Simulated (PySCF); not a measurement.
The aim was a calculation of H3AlCl3N, charge -1, doublet, at the geometry of the source list (a state made from the parent by changing its charge; the spin is typed, not shown lowest) (in this run its highest filled SCF level lies above zero, so its values depend strongly on the basis, on diffuse functions most of all) with HF/6-31G (PySCF).

Here is a job for PySCF.
```python
from pyscf import gto, scf

mol = gto.M(
    atom='''
Al   -0.049600    0.741200    0.802800
Cl    1.948400    1.192900    0.934500
Cl   -0.860100   -0.442400    2.271000
Cl   -1.279600    2.107900   -0.109700
N     0.047900   -0.716300   -0.775800
H    -0.640000   -0.513700   -1.497500
H    -0.135900   -1.650400   -0.416900
H     0.968800   -0.719200   -1.208400
''',
    basis='6-31g',
    charge=-1,
    spin=1,
    verbose=4,
)

mf = scf.UHF(mol)
mf.kernel
print('E =', mf.e_tot)
```

Output, abridged:

```
PySCF version 2.14.0

[INPUT] verbose = 4
[INPUT] num. atoms = 8
[INPUT] num. electrons = 75
[INPUT] charge = -1
[INPUT] spin (= nelec alpha-beta = 2S) = 1
[INPUT] symmetry False subgroup None
[INPUT] Mole.unit = angstrom
[INPUT] Symbol           X                Y                Z      unit          X                Y                Z       unit  Magmom
[INPUT]  1 Al    -0.049600000000   0.741200000000   0.802800000000 AA   -0.093730415778   1.400665003528   1.517072132801 Bohr   0.0
[INPUT]  2 Cl     1.948400000000   1.192900000000   0.934500000000 AA    3.681942381103   2.254254293994   1.765949063406 Bohr   0.0
[INPUT]  3 Cl    -0.860100000000  -0.442400000000   2.271000000000 AA   -1.625353439738  -0.836014837508   4.291568028887 Bohr   0.0
[INPUT]  4 Cl    -1.279600000000   2.107900000000  -0.109700000000 AA   -2.418093548993   3.983353697971  -0.207302955865 Bohr   0.0
[INPUT]  5 N      0.047900000000  -0.716300000000  -0.775800000000 AA    0.090517881367  -1.353610823026  -1.466049527438 Bohr   0.0
[INPUT]  6 H     -0.640000000000  -0.513700000000  -1.497500000000 AA   -1.209424719722  -0.970752310189  -2.829864871536 Bohr   0.0
[INPUT]  7 H     -0.135900000000  -1.650400000000  -0.416900000000 AA   -0.256813780328  -3.118803995982  -0.787826821331 Bohr   0.0
[INPUT]  8 H      0.968800000000  -0.719200000000  -1.208400000000 AA    1.830766669479  -1.359091028787  -2.283545048924 Bohr   0.0

nuclear repulsion = 425.540146965088
number of shells = 39
number of NR pGTOs = 218
number of NR cGTOs = 67
basis = 6-31g
ecp = {}
E = 0
```

Q: Why isn't this the intended calculation, and what should change?

A: mf.kernel was named but not called. No SCF is run; the script ends without an error and prints an energy of 0. Mend: mf.kernel().
```diff
 mf = scf.UHF(mol)
-mf.kernel
-print('E =', mf.e_tot)
+mf.kernel()
```
The mended run converges to -1676.59835 Eh.
